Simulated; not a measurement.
The numbers below are computed, except where a source is named.
Species: neutral bismuth. Configuration: [Xe] 4f14 5d10 6s1.75 6p3 7s0.25 (fractional occupations, a model configuration).

Level of theory: Dirac Kohn-Sham, PBE, spin-unpolarised, spherical densities, point nucleus; open shells fill j = l - 1/2 first (a radial shooting solver on a logarithmic mesh with Libxc functionals).

Energy parts (Ry):
part                        energy
total                  -43162.8108
kinetic                 50495.8117
electron-nucleus      -109454.2834
Hartree                 16592.8503
exchange-correlation     -797.1894

Orbitals (lengths in bohr, moments of r in powers of bohr; r(max) is where P^2 peaks):
[
 {"orbital": "1s1/2", "occ.": "2", "eigenvalue (Ry)": "-6653.318", "<r^4>": "3.325e-07", "<r^2>": "0.0003459", "r(max)": "0.009650", "small-component weight": "1.01e-01"},
 {"orbital": "2s1/2", "occ.": "2", "eigenvalue (Ry)": "-1194.337", "<r^4>": "0.00004741", "<r^2>": "0.005185", "r(max)": "0.05639", "small-component weight": "2.33e-02"},
 {"orbital": "2p1/2", "occ.": "2", "eigenvalue (Ry)": "-1147.310", "<r^4>": "0.00002789", "<r^2>": "0.003643", "r(max)": "0.04119", "small-component weight": "2.34e-02"},
 {"orbital": "2p3/2", "occ.": "4", "eigenvalue (Ry)": "-976.7783", "<r^4>": "0.00004565", "<r^2>": "0.004823", "r(max)": "0.04902", "small-component weight": "2.05e-02"},
 {"orbital": "3s1/2", "occ.": "2", "eigenvalue (Ry)": "-288.2832", "<r^4>": "0.001709", "<r^2>": "0.03358", "r(max)": "0.1587", "small-component weight": "7.84e-03"},
 {"orbital": "3p1/2", "occ.": "2", "eigenvalue (Ry)": "-267.0775", "<r^4>": "0.001478", "<r^2>": "0.03049", "r(max)": "0.1478", "small-component weight": "7.79e-03"},
 {"orbital": "3p3/2", "occ.": "4", "eigenvalue (Ry)": "-228.8938", "<r^4>": "0.002122", "<r^2>": "0.03680", "r(max)": "0.1636", "small-component weight": "6.95e-03"},
 {"orbital": "3d3/2", "occ.": "4", "eigenvalue (Ry)": "-194.2355", "<r^4>": "0.001385", "<r^2>": "0.02802", "r(max)": "0.1269", "small-component weight": "6.84e-03"},
 {"orbital": "3d5/2", "occ.": "6", "eigenvalue (Ry)": "-186.1430", "<r^4>": "0.001543", "<r^2>": "0.02973", "r(max)": "0.1312", "small-component weight": "6.61e-03"},
 {"orbital": "4s1/2", "occ.": "2", "eigenvalue (Ry)": "-66.19497", "<r^4>": "0.03711", "<r^2>": "0.1605", "r(max)": "0.3563", "small-component weight": "2.72e-03"},
 {"orbital": "4p1/2", "occ.": "2", "eigenvalue (Ry)": "-56.98019", "<r^4>": "0.03902", "<r^2>": "0.1625", "r(max)": "0.3537", "small-component weight": "2.62e-03"},
 {"orbital": "4p3/2", "occ.": "4", "eigenvalue (Ry)": "-47.57058", "<r^4>": "0.05505", "<r^2>": "0.1933", "r(max)": "0.3855", "small-component weight": "2.29e-03"},
 {"orbital": "4d3/2", "occ.": "4", "eigenvalue (Ry)": "-32.60965", "<r^4>": "0.06285", "<r^2>": "0.2000", "r(max)": "0.3763", "small-component weight": "2.09e-03"},
 {"orbital": "4d5/2", "occ.": "6", "eigenvalue (Ry)": "-30.85394", "<r^4>": "0.06956", "<r^2>": "0.2105", "r(max)": "0.3859", "small-component weight": "2.01e-03"},
 {"orbital": "4f5/2", "occ.": "6", "eigenvalue (Ry)": "-11.44127", "<r^4>": "0.1014", "<r^2>": "0.2291", "r(max)": "0.3399", "small-component weight": "1.65e-03"},
 {"orbital": "4f7/2", "occ.": "8", "eigenvalue (Ry)": "-11.03779", "<r^4>": "0.1072", "<r^2>": "0.2356", "r(max)": "0.3444", "small-component weight": "1.62e-03"},
 {"orbital": "5s1/2", "occ.": "2", "eigenvalue (Ry)": "-11.60043", "<r^4>": "0.8610", "<r^2>": "0.7749", "r(max)": "0.7716", "small-component weight": "7.45e-04"},
 {"orbital": "5p1/2", "occ.": "2", "eigenvalue (Ry)": "-8.40922", "<r^4>": "1.151", "<r^2>": "0.8837", "r(max)": "0.8073", "small-component weight": "6.57e-04"},
 {"orbital": "5p3/2", "occ.": "4", "eigenvalue (Ry)": "-6.59781", "<r^4>": "1.705", "<r^2>": "1.072", "r(max)": "0.8833", "small-component weight": "5.53e-04"},
 {"orbital": "5d3/2", "occ.": "4", "eigenvalue (Ry)": "-2.15787", "<r^4>": "4.859", "<r^2>": "1.697", "r(max)": "1.017", "small-component weight": "3.63e-04"},
 {"orbital": "5d5/2", "occ.": "6", "eigenvalue (Ry)": "-1.93762", "<r^4>": "5.677", "<r^2>": "1.825", "r(max)": "1.047", "small-component weight": "3.40e-04"},
 {"orbital": "6s1/2", "occ.": "1.75", "eigenvalue (Ry)": "-1.10162", "<r^4>": "44.16", "<r^2>": "5.333", "r(max)": "1.871", "small-component weight": "1.16e-04"},
 {"orbital": "6p1/2", "occ.": "2", "eigenvalue (Ry)": "-0.47928", "<r^4>": "125.9", "<r^2>": "8.589", "r(max)": "2.225", "small-component weight": "7.10e-05"},
 {"orbital": "6p3/2", "occ.": "1", "eigenvalue (Ry)": "-0.33470", "<r^4>": "237.4", "<r^2>": "11.63", "r(max)": "2.542", "small-component weight": "5.16e-05"},
 {"orbital": "7s1/2", "occ.": "0.25", "eigenvalue (Ry)": "-0.07456", "<r^4>": "7737", "<r^2>": "67.97", "r(max)": "6.249", "small-component weight": "8.21e-06"}
]

The highest occupied level is 7s1/2 at -1.014 eV. Summed over all electrons, <r^2> = 87.83 bohr^2, which gives a Langevin (diamagnetic) susceptibility term of -69.6 x 10^-6 cm^3/mol.

The calculation behind this took 0.27 s (wall time) on one thread (processor not recorded).
